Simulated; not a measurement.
Values are calculated unless marked as measured or tabulated.
Neutral californium inside a hard spherical wall (all orbitals vanish at R), configuration held at [Rn] 5f10 7s2 and not refilled when levels cross. Level of theory: scalar-relativistic Kohn-Sham, LDA (Slater exchange, VWN5 correlation), spin-polarised, spherical densities, point nucleus; open shells are filled with parallel spins first (spin-orbit coupling, left out, can overturn this in heavy ions) (a radial shooting solver on a logarithmic mesh with Libxc functionals). Eigenvalues in eV for spin up, with the zero of energy where the potential of the charges vanishes at infinity; a dash marks a level that is unbound or too diffuse for the functional's potential to be trusted. A positive occupied level is held by the wall or, in an anion where self-interaction has pushed it up, behind a barrier. The pressure on the wall is -dE/dV.

R (bohr),E (hartree),kinetic (hartree),e(6s),e(6p),e(5f),e(7s),"e(6d, empty)","e(7p, empty)",pressure (GPa)
free,-32929.8548,39984.784,-57.437,-24.975,-5.125,-4.264,-1.090,-0.951,0
10,-32929.8532,39984.802,-57.331,-24.870,-5.021,-4.175,-0.959,-0.571,0.0386
5,-32929.5995,39986.097,-53.848,-21.569,-1.537,0.893,3.253,9.131,26.1
4,-32929.0209,39988.708,-50.042,-18.061,2.462,9.177,8.523,22.521,158
3.5,-32928.1918,39992.394,-46.101,-14.263,6.788,19.178,14.327,37.317,466
3,-32926.2011,40000.926,-38.948,-6.765,14.910,39.684,25.618,65.422,1600
2.5,-32920.8054,40022.486,-24.616,10.027,31.147,85.623,50.208,123.76,6600
1.5,-32835.2790,40318.290,131.88,210.22,161.59,541.56,308.34,645.92,285000

Time and hardware: 8 timed runs behind this needed 0.36 to 0.47 s of wall time each (median 0.39 s), on one thread (processor not recorded).
